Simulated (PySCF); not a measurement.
Point groups of optimised structures. Theory: PBE0/pcSseg-1 in PySCF (dipole) on a GFN2-xTB geometry, gas phase. The symmetry is that of the one conformer found, every atom within 0.08 Å of its image; none is proved a minimum here.

(1) What symmetry has `[CH:1]#[C:2][C:3]#[C:4][CH2:5][n:6]1[cH:7][cH:8][cH:9][cH:10]1` with C4–C5–N6–C7 88°?

(2) `[CH2:1]=[CH:2][CH2:3][Si@@H:4]([PH2:5])[CH2:6][SiH2:7][F:8]` with C1–C2–C3–Si4 -103°, C2–C3–Si4–P5 59°, C3–Si4–P5–H -47° and 45°, C3–Si4–C6–Si7 67°, Si4–C6–Si7–F8 -55°: symmetry, top, dipole?

(3) Point group, rotor type and polarity of `[CH3:1][CH2:2][CH2:3][O:4][c:5]1[cH:6][cH:7][cH:8][cH:9][cH:10]1` with C1–C2–C3–O4 180°, C2–C3–O4–C5 180°, C3–O4–C5–C6 180°?

(4) Point group, rotor type and polarity of `[cH:1]1[cH:2][cH:3][c:4]2[n:5][cH:6][cH:7][cH:8][c:9]2[cH:10]1`?

## Answers

(1) Cs; near-prolate asymmetric top; symmetry number 1; 2 operations, which sort the 17 atoms into 12 sets; dipole 1.63 D, in the ab plane, which is the mirror; heavy atoms equivalent by symmetry: C7/C10, C8/C9.

(2) C1; asymmetric top; symmetry number 1; this conformer is chiral (no improper operation); dipole 0.76 D; A, B, C = 1541, 649.6, 480.7 MHz.

(3) Cs; near-prolate asymmetric top; symmetry number 1; 2 operations, which sort the 22 atoms into 19 sets; dipole 1.45 D, in the ab plane, which is the mirror; A, B, C = 4476, 595.2, 530.5 MHz.

(4) Cs; asymmetric top; symmetry number 1; 2 operations, which sort the 17 atoms into 17 sets; dipole 2.07 D, in the ab plane, which is the mirror; A, B, C = 3197, 1287, 917.6 MHz; heavy atoms equivalent by symmetry: none.

Cost: 4 timed runs behind this (PBE0/pcSseg-1 NMR shielding; inputs of 17 to 22 atoms) needed 28 s to 2.2 min of wall time each, on one thread of Arm Neoverse V1 or Intel Xeon at 2.5 GHz (where recorded). Some hosts were shared with other jobs.
